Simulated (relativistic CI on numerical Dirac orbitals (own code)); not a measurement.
# Level scheme of Ra XVIII

Computed by Dirac-Coulomb-Breit CI, orbitals from a KLI potential per configuration, QED by a radiative potential, unscaled Slater integrals (own radial code, finite nucleus).

CI space (outside the closed core [Kr] 4d10): 4f14 5s2 5p6 5d3, 4f14 5s2 5p6 5d2 5f, 4f14 5s2 5p5 5d4, 4f14 5s2 5p6 5d2 6s, 4f14 5s2 5p6 5d2 5g, 4f14 5s 5p6 5d4, 4f14 5s2 5p6 5d2 6p, 4f14 5s2 5p5 5d3 5f, 4f14 5s2 5p6 5d 5f 6s, 4f14 5s2 5p6 5d 6s 6p, 4f14 5s2 5p6 5d2 6d, 4f14 5s2 5p5 5d3 5g, 4f14 5s 5p6 5d3 5f, 4f14 5s2 5p5 5d3 6s, 4f14 5s2 5p6 5d2 7s, 4f14 5s2 5p6 5d2 6f, 4f14 5s2 5p6 5d2 7p, 4f14 5s2 5p6 5d 5f 5g, 4f14 5s2 5p6 5d 5g 6p, 4f14 5s2 5p6 5d2 7d, 4f13 5s2 5p6 5d4, 4f14 5s2 5p6 5d2 8s, 4f14 5s2 5p6 5d2 8p, 4f14 5s2 5p6 5d 5f2, 4f14 5s2 5p6 5f3, 4f14 5s2 5p6 5f2 6s, 4f14 5s2 5p6 5f2 5g, 4f14 5s2 5p6 5f2 6p, 4f14 5s2 5p6 5d 6s2, 4f14 5s2 5p6 5f 6s2, 4f14 5s2 5p6 5g 6s2, 4f14 5s2 5p6 6s2 6p, 4f14 5s2 5p6 5d 5f 6p, 4f14 5s2 5p6 5f 6s 6p, 4f14 5s2 5p6 5f 5g 6p, 4f14 5s2 5p6 5f 6p2, 4f14 5s2 5p6 5d 5g2, 4f14 5s2 5p6 5f 5g2, 4f14 5s2 5p6 5g2 6s, 4f14 5s2 5p6 5g3, 4f14 5s2 5p6 5g2 6p, 4f14 5p6 5d5, 4f14 5p5 5d6, 4f14 5s2 5p6 5d 6p2, 4f14 5s2 5p6 6s 6p2, 4f14 5s2 5p6 5g 6p2, 4f14 5s2 5p6 6p3, 4f14 5s2 5p6 5d 5g 6s, 4f14 5s2 5p6 5f 5g 6s, 4f14 5s2 5p6 5g 6s 6p, 4f14 5s 5p6 5d2 6s2, 4f14 5s 5p6 5d 5f 6s2, 4f14 5s 5p6 5d 5g 6s2, 4f14 5s 5p6 5d 6s2 6p. Double excitations out of closed p, d and f shells are left out; levels of such configurations are missing from the list, as are those of other unlisted configurations, and high levels can miss mixing partners. These lack a partner that the ground configuration has and come out too high: 4f14 5s2 5p5 5d3 5f, 4f14 5s2 5p6 5d2 6d, 4f14 5s2 5p5 5d3 5g, 4f14 5s 5p6 5d3 5f, 4f14 5s2 5p5 5d3 6s.

The lowest level is 4f14 5s2 5p6 5d3 4F_3/2, with 56 % of that term; Hund's rules for 4f14 5s2 5p6 5d3 give 4F with J = 3/2, in agreement.

```tsv
No.	Configuration	Term	J	E (cm⁻¹)	%	Lifetime (s)
1	4f14 5s2 5p6 5d3	4F	3/2	0	56	
2	4f14 5s2 5p6 5d3	4F	5/2	43889	86	4.23e-04
3	4f14 5s2 5p6 5d3	4P	3/2	55236	41	4.86e-04
4	4f14 5s2 5p6 5d3	4F	7/2	59379	46	1.43e-02
5	4f14 5s2 5p6 5d3	2G	9/2	61942	42	6.78e+00
6	4f14 5s2 5p6 5d3	4P	1/2	63125	62	1.30e-03
7	4f14 5s2 5p6 5d3	4P	5/2	93927	58	1.37e-03
8	4f14 5s2 5p6 5d3	4F	7/2	104554	52	1.91e-04
9	4f14 5s2 5p6 5d3	4F	9/2	110612	53	3.37e-04
10	4f14 5s2 5p6 5d3	4P	3/2	118794	41	1.39e-04
11	4f14 5s2 5p6 5d3	2P	1/2	123205	62	2.28e-04
12	4f14 5s2 5p6 5d3	2H	11/2	126900	99	7.42e-04
13	4f14 5s2 5p6 5d3	2D	5/2	128875	53	3.24e-04
14	4f14 5s2 5p6 5d3	2F	5/2	137688	42	4.31e-04
15	4f14 5s2 5p6 5d3	2F	7/2	141650	84	5.31e-04
16	4f14 5s2 5p6 5d3	2D	3/2	168152	52	1.71e-04
17	4f14 5s2 5p6 5d3	2G	9/2	169896	54	1.45e-04
18	4f14 5s2 5p6 5d3	2D	3/2	196471	71	1.35e-04
19	4f14 5s2 5p6 5d3	2D	5/2	212697	66	8.66e-05
20	5p5 5d4(3P)	4P°	3/2	691922	21	9.10e-10
21	5p5 5d4(5D)	6D°	5/2	720352	40	9.47e-10
22	5p5 5d4(5D)	6D°	7/2	731775	41	1.03e-09
23	5d2(3F) 6s	4F	3/2	735946	80	1.34e-07
24	5p5 5d4(3F)	4F°	9/2	737321	28	2.38e-09
25	5p5 5d4(5D)	6D°	1/2	737882	33	2.11e-10
26	5d2(3F) 6s	4F	5/2	741259	45	1.02e-07
27	5p5 5d4(3P)	2D°	3/2	745222	26	7.89e-10
28	5p5 5d4(3F)	4G°	11/2	753555	37	2.09e-09
29	5p5 5d4(1G)	2G°	7/2	754611	23	1.17e-09
30	5p5 5d4(3F)	4D°	3/2	762450	24	4.43e-10
31	5p5 5d4(5D)	4F°	5/2	763751	33	3.55e-10
32	5d2(3P) 6s	4P	1/2	771472	62	1.06e-07
33	5p5 5d4(3F)	4D°	5/2	771608	29	2.91e-10
34	5p5 5d4(3H)	4H°	9/2	776356	22	9.72e-10
35	5p5 5d4(3F)	4F°	7/2	780995	26	4.65e-10
36	5p5 5d4(3H)	4G°	5/2	784251	38	4.36e-11
37	5p5 5d4(5D)	4F°	9/2	784444	27	2.42e-09
38	5p5 5d4(5D)	4F°	7/2	785446	26	6.85e-10
39	5p5 5d4(3G)	4F°	3/2	786260	20	2.95e-10
40	5p5 5d4(3F)	4D°	1/2	788839	41	5.97e-10
41	5d2(3F) 6s	4F	7/2	791089	86	1.17e-07
42	5p5 5d4(3H)	4H°	11/2	791819	30	1.44e-09
43	5d2(3F) 6s	4F	5/2	795579	52	1.00e-07
44	5p5 5d4(3D)	4D°	7/2	798040	36	2.20e-10
45	5p5 5d4(3D)	4D°	5/2	800580	30	3.06e-10
```

Energies count from the lowest computed level; ° marks odd parity; lifetimes are radiative, by E1, M1, E2, M2, E3 decay to levels of this space only. Percentages are summed over parent terms; the parents shown are those of the largest component, closed shells are left out there.

The mean weight of the leading LS term, summed over parents, in these 45 levels is 46 %, and that of the leading jj configuration (from the same eigenvectors) 84 %, so jj coupling describes them better and the LS labels are nominal.

At this charge energies of transitions that change n are usually good to better than 1 %, and those within a shell (Δn = 0) to a few per cent. Terms inside the open d or f shell come out 10 to 20 % too wide with unscaled integrals.

LS names give the leading component of a level, which can be under half, so a name can repeat, a term be missing and a line seem to break the LS rules.

Time and hardware: the calculation behind this took 11 s (wall time) on one thread of Arm Neoverse V1. The host was shared with other jobs, which can slow a run.
